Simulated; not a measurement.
Values are calculated unless marked as measured or tabulated.
All-electron atom: the rutherfordium ion Rf2+ in [Rn] 5f14 7s2.

Code: a radial shooting solver on a logarithmic mesh with Libxc functionals. Model: non-relativistic Kohn-Sham, PBE, spin-polarised, spherical densities, point nucleus; relativity is left out, which matters for an element this heavy.

Energy parts (hartree):
total: -34340.7528
kinetic: 34334.6940
electron-nucleus: -81419.3281
Hartree: 13276.4283
exchange-correlation: -532.5470

Orbitals (lengths in bohr, moments of r in powers of bohr; <r^-3> diverges for s and p1/2; r(90%) holds 90 % of the orbital's charge):
orbital  occ.  eigenvalue (hartree)  <r^-3>      <r>  r(90%)
1s          2             -4762.888       -  0.01453  0.0258
2s          2             -847.3108       -  0.06052  0.0926
2p          6             -823.2064   41270  0.05096  0.0821
3s          2             -222.6371       -   0.1493   0.217
3p          6             -210.5149    9592   0.1411   0.209
3d         10             -187.8592    1770   0.1217   0.187
4s          2             -60.22677       -   0.3117   0.442
4p          6             -54.38288    2631   0.3092   0.443
4d         10             -43.42045   453.4   0.3015   0.442
4f         14             -28.03551   124.8   0.2813   0.428
5s          2             -13.95787       -   0.6231   0.876
5p          6             -11.51583   691.8   0.6426   0.910
5d         10              -7.14187   103.2   0.6931    1.00
5f         14              -1.82663   17.99   0.8785    1.36
6s          2              -2.50961       -    1.389    1.97
6p          6              -1.80685   107.3    1.539    2.21
7s          2              -0.63494       -    3.318    4.69

The highest occupied level is 7s at -17.277 eV. For comparison, the ionisation energy in NIST's Atomic Spectra Database is 23.84 eV (theoretical). In exact Kohn-Sham theory the highest level is minus the ionisation energy, but local and semilocal functionals leave it too shallow, through self-interaction and a potential that decays too fast; potentials with the right tail come closer. Virial ratio -V/T = 2.00018. The electron density at the nucleus is 8.153e+05 e/bohr^3. The density falls to 0.001 e/bohr^3 at r = 4.67 bohr. Summed over all electrons, <r^2> = 70.10 bohr^2, which gives a Langevin (diamagnetic) susceptibility term of -55.5 x 10^-6 cm^3/mol.

Run time: the calculation behind this took 0.21 s of wall time on one thread (processor not recorded).
